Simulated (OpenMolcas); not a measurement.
## Cm6+: moving or changing the point charges

Cm6+ among 8 point charges of -0.5 e arranged as a hexagonal bipyramid (D6h), 2.45 Å from the ion, with the axial distance 2.793 Å.

```
Program             : OpenMolcas 26.06
Method              : CASSCF
Basis               : ANO-RCC-VDZP [8s7p5d3f1g]
Scalar Hamiltonian  : DKH2, point nucleus
Active space        : 4 electrons in 7 orbitals (5f)
State averaging     : 2S+1 = 5 even, 35 roots; 2S+1 = 3 even, 126 roots kept (CI in the orbitals of an earlier block, 104 in the spin-orbit step); 2S+1 = 1 even, 75 roots kept (CI in the orbitals of an earlier block, 31 in the spin-orbit step)
Spin-orbit coupling : RASSI with atomic mean-field integrals over the reference wave functions
```

Runs around this geometry, states. Energies in cm-1 above the lowest state or level, χT in cm3 K/mol.

| R (Å) | q (e) | Ground state | First state of that spin | First gap with spin-orbit (degeneracies) | Width of lowest J | χT at 300 K |
| --- | --- | --- | --- | --- | --- | --- |
| 2.45 | -0.25 | 2S+1 = 5 | 8.7 | 29.8 (2, 1) | 164 | 1.053 |
| 2.45 | -0.5 | 2S+1 = 5 | 0.5 | 60.8 (2, 1) | 325 | 1.046 |
| 2.62 | -0.5 | 2S+1 = 5 | 20.3 | 57.8 (2, 1) | 265 | 1.049 |
| 2.82 | -0.5 | 2S+1 = 5 | 20.7 | 52.5 (2, 1) | 213 | 1.051 |

Taking the width of the lowest J multiplet as R^-n, n = -ln(213 / 325) / ln(2.82 / 2.45) = 3.0 between the shortest and longest distance.

Scaling the charges by -0.25 / -0.5 = 0.50 scales the width of the lowest J multiplet by 164 / 325 = 0.50; with fixed orbitals a first-order splitting would follow the charge.

High states are left out of the spin-orbit mixing, so the order of close 5f levels may be wrong. This is an electrostatic model: the charges have no orbitals. An unlabelled pair can be two single states that coincide in this model. No measured value stands beside these numbers.

A state without a sure symmetry label is named by its multiplicity alone.

Run times: 4 timed runs behind this took 47 s to 1.7 min of wall time each, on one thread of AMD EPYC 9R45 (Zen 5), where recorded. Some hosts were shared with other jobs, which can slow a run.
